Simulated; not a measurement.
All-electron atom: Rg I in [Rn] 5f14 6d9.75 7s1 7p0.25 (fractional occupations, a model configuration). Method: Dirac Kohn-Sham, PBE, spin-unpolarised, spherical densities, finite nucleus; open shells fill j = l - 1/2 first; Fermi nuclear charge, rms radius 6.05 fm (estimated from 0.836 A^(1/3) + 0.57 fm); computed with a radial shooting solver on a logarithmic mesh with Libxc functionals.

X-ray form factor f0, the Fourier transform of the density (f0(0) = 111):

| sin(theta)/lambda (1/angstrom) | f0 (electrons) |
|---|---|
| 0.05 | 109.570 |
| 0.1 | 105.805 |
| 0.15 | 100.758 |
| 0.2 | 95.308 |
| 0.25 | 89.955 |
| 0.3 | 84.912 |
| 0.4 | 75.942 |
| 0.5 | 68.342 |
| 0.6 | 61.887 |
| 0.8 | 51.687 |
| 1 | 44.220 |
| 1.25 | 37.479 |
| 1.5 | 32.434 |
| 2 | 24.642 |

Cost: the run behind this took 0.27 s of wall time on one thread (processor not recorded).
